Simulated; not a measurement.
PBE exchange is replaced step by step with exact exchange (0 % is PBE, 25 % PBE0; no dispersion term), basis def2-SVPD. System: [Co(CO)4]- (CoC4O4⁻). Charge -1, multiplicity 1. Geometry: r2SCAN-D4/def2-SVPD.

Geometry of the singlet:

Cartesian coordinates in Å:
```
Co 0.000 -0.001 -0.001
C 0.242 1.646 -0.569
O 0.404 2.740 -0.944
C -1.523 -0.619 -0.628
O -2.535 -1.028 -1.044
C -0.041 -0.012 1.757
O -0.067 -0.018 2.925
C 1.321 -1.017 -0.562
O 2.199 -1.692 -0.934
```

The restricted singlet is unstable towards broken spin symmetry in Hartree–Fock (as tested in another run); at PBE-D4/def2-SVPD, PBE with 10 % exact exchange/def2-SVPD, PBE with 15 % exact exchange/def2-SVPD, PBE0-D4/def2-SVPD and others this wasn't settled.

| exact exchange (%) | HOMO (eV) | LUMO (eV) | gap (eV) |
| --- | --- | --- | --- |
| 0 | -1.08 | 3.20 | 4.28 |
| 10 | -1.48 | 3.46 | 4.94 |
| 15 | -1.68 | 3.55 | 5.23 |
| 25 | -2.09 | 3.73 | 5.82 |
| 40 | -2.71 | 4.00 | 6.70 |

Time and hardware: 5 timed runs behind this (inputs of 9 atoms) took 3.8 to 5.5 s of wall time each (median 5 s), on 4 threads of Arm Neoverse V1. The hosts were shared, so the times are rough. The program was a development build.
